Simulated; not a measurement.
Species: the chromium ion Cr3+. Configuration: [Ar] 3d2 4s1 (not the ground configuration). All-electron calculation, scalar-relativistic Kohn-Sham, LDA (Slater exchange, Perdew-Wang correlation), spin-polarised, spherical densities, finite nucleus; open shells are filled with parallel spins first; Fermi nuclear charge, rms radius 3.6452 fm. Program: a radial shooting solver on a logarithmic mesh with Libxc functionals.

Normalised radial functions P(r) = r R(r), r in bohr:

```
   r/bohr * 3p down (the largest magnitude, 1.11, reaches the edge; | marks zero)
 0.005221                             *
 0.006744                             *
 0.008781                             *
  0.01134                             *
  0.01477                             |*
  0.01908                             |*
  0.02484                             | *
  0.03209                             |  *
  0.04146                             |   *
  0.05398                             |     *
  0.06973                             |       *
   0.0908                             |          *
   0.1173                             |            *
   0.1527                             |             *
   0.1973                             |            *
   0.2569                             |       *
   0.3318                             *
   0.4321                 *           |
   0.5582       *                     |
   0.7268  *                          |
   0.9388   *                         |
    1.222          *                  |
    1.579                  *          |
    2.056                         *   |
    2.656                            *|
    3.459                             *
    4.468                             *
    5.818                             *
    7.515                             *
```

3p down: eigenvalue -89.747 eV, 1 radial node at r = 0.329 bohr, <r> = 0.923 bohr, 90 % of the charge inside 1.41 bohr.

Time and hardware: the run behind this took 0.13 s (wall time) on one thread (processor not recorded).
